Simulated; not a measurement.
Someone proposes this structure and relaxes it. [HfCl3(OSiH3)]+ (intended: bonds 3 Cl–Hf, 1 Hf–O, 3 H–Si, 1 O–Si), all coordinates scaled by 0.88.

```xyz
9

Hf     0.2880     0.5667     1.1409
Cl     1.8535     1.5080     1.9061
Cl    -0.6820    -0.2022     2.6818
Cl    -0.9063     1.9365     0.3655
O      0.5660    -0.5055    -0.0561
Si    -0.1439    -0.7710    -1.2695
H     -1.3397    -1.1598    -0.9477
H      0.5282    -1.6954    -1.8574
H     -0.1638     0.3226    -1.9636
```
Charge +1, spin multiplicity 2.

Describe the outcome of relaxing it with B3LYP (VWN5)/def2-TZVP with def2 ECPs, unrestricted.

After 27 energy evaluations the energy has fallen by 268.3 kcal/mol and the intended bonds are kept, while the bent Hf–O–Si unit opens to nearly linear. Against the start: the Hf1–Si6 contact across the oxygen, short enough at first to count as a bond by distance, no longer does (2.79 → 3.65 Å). The end point (Cs): minimum.

Final geometry:
Bonds (Å): Hf1–Cl2 2.317, Hf1–Cl3 2.348, Hf1–Cl4 2.317, Hf1–O5 2.010, O5–Si6 1.644, Si6–H7 1.475, Si6–H8 1.475, Si6–H9 1.549; angles (°): Cl2–Hf1–Cl3 113.0, Cl2–Hf1–Cl4 112.7, Cl2–Hf1–O5 108.7, Cl3–Hf1–Cl4 112.9, Cl3–Hf1–O5 100.0, Cl4–Hf1–O5 108.6, Hf1–O5–Si6 179.3, O5–Si6–H7 111.7, O5–Si6–H8 111.7, O5–Si6–H9 97.2, H7–Si6–H8 119.0, H7–Si6–H9 107.4, H8–Si6–H9 107.4.

At the end point <S²> = 0.76. Spin–orbit coupling is left out, which matters for heavy atoms. The multiplicity was held at 2; other spin states were not compared, and one may lie lower. Bonds are judged by distance (1.2 times the sum of covalent radii, 1.32 for bridging hydrogen, 1.5 where pieces are held stiffly; atoms across a flat four-ring of two O, N, S or halogen bridges, and doubly bridged s-block atoms, are not joined).
